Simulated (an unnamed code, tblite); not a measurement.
Isomers of MgC₄⁺ (doublet), found by a short tight-binding search and relaxed with PBE0-D4/def2-SVP in the unnamed code.

The xTB rows come from tblite.

Run but left out: HF/def2-TZVPP, MP2/def2-TZVPP (A: ⟨S²⟩ 1.23, where a pure state has 0.75); CCSD/def2-TZVPP, CCSD(T)/def2-TZVPP (B: ⟨S²⟩ 1.80, where a pure state has 0.75).

A further structure is left out (at the level of its geometry, ⟨S²⟩ 1.80, where a pure state has 0.75); at PBE0-D4/def2-TZVP its energy lies 4.99 eV above the lowest shown.

A: At PBE0-D4/def2-TZVP, r2SCAN0-D4/def2-TZVP, BHLYP-D4/def2-TZVP the charge 1 doublet is spin-contaminated (final ⟨S²⟩ up to 0.86, 0.75 for a pure state). B: At r2SCAN-D4/def2-TZVP, PBE0-D4/def2-TZVP, r2SCAN0-D4/def2-TZVP, BHLYP-D4/def2-TZVP the charge 1 doublet is spin-contaminated (final ⟨S²⟩ up to 0.94, 0.75 for a pure state).

Other spin states were run for one of them alone.

A:

```csv
atom,x (Å),y (Å),z (Å)
Mg1,0.9098,-0.4425,1.1017
C2,-1.2126,0.0704,1.0927
C3,0.0369,0.1996,-1.0286
C4,1.2691,-0.0977,-1.0243
C5,-1.0032,0.2702,-0.1414
```

B:

Cartesian coordinates in Å:
```
Mg -0.5042 1.3800 2.7084
C 0.4371 -1.1978 -2.3533
C -0.1862 0.5108 1.0041
C 0.0153 -0.0413 -0.0802
C 0.2381 -0.6517 -1.2790
```

Task: Estimate their order by electronic energy at PBE0-D4/def2-TZVP, counted from the lowest.

Result: B (0.0) < A (5.6), in kcal/mol.

Task: Do the other levels pick the same lowest one?

Result: All that were run do. Energies above each level's lowest (kcal/mol):

| level | A | B |
| --- | --- | --- |
| GFN1-xTB | 27.4 | 0.0 |
| GFN2-xTB | 23.3 | 0.0 |
| PBE-D4/def2-TZVP | 2.6 | 0.0 |
| r2SCAN-D4/def2-TZVP | 3.0 | 0.0 |
| PBE0-D4/def2-TZVP | 5.6 | 0.0 |
| r2SCAN0-D4/def2-TZVP | 6.2 | 0.0 |
| BHLYP-D4/def2-TZVP | 9.2 | 0.0 |
Point groups (tolerance 0.1 Å): A C2v, B C∞v. Lower isomers may exist.

Timing: timed runs behind this (inputs of 5 atoms), on Arm Neoverse V1. For example: PBE0-D4/def2-TZVP single point in the unnamed code (2 runs), 2.5 to 6.5 s each on 4 threads; BHLYP-D4/def2-TZVP single point in the unnamed code (2 runs), 6 s each on 4 threads; r2SCAN0-D4/def2-TZVP single point in the unnamed code (2 runs), 5.5 to 10 s each on 4 threads. The times give a sense of scale, and aren't a controlled comparison. The hosts were shared, so the times are rough. The unnamed code was a development build.
